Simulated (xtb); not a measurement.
zinc atom (Zn), singlet (GFN-xTB shapes and energies of metal compounds can be far from the true ones).

xtb was given this input:
```
$ xtb mol.xyz --gfn 2 --gbsa chcl3 --json

# file mol.xyz
1

Zn     0.00000000     0.00000000     0.00000000
```

**Question.** What is the computed total energy (xtb 6.7.1 with GFN2-xTB with GBSA(chcl3))?

**Answer.** -0.5294 Eh
